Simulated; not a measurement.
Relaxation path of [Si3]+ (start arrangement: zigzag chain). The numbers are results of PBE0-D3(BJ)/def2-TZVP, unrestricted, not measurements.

```xyz
3

Si    -0.3730     0.0000    -1.9472
Si     0.7460     0.0000     0.0000
Si    -0.3730     0.0000     1.9472
```
Charge +1, spin multiplicity 2.

Energy above the end point at the optimiser's evaluations (trial steps that it rejected included):

(evaluation, kcal/mol): (1, 16.14); (2, 14.53); (3, 12.74); (4, 10.95); (5, 10.76); (6, 7.39); (7, 1.01); (8, 0.19); (9, 0.00); (10, 0.00)

Distances along the way (Å):

```csv
evaluation,Si1–Si3
1,3.89
2,3.74
4,3.19
6,2.96
8,2.36
10,2.42
```

Outcome: the atoms rearrange to a network that is planar, 3 bonds (3 Si with 2 neighbours); minimum (C2v). <S²> is 1.37 against 0.75 for a pure state, so the energy is that of a mixture of spin states. The multiplicity was held at 2; other spin states were not compared, and one may lie lower.
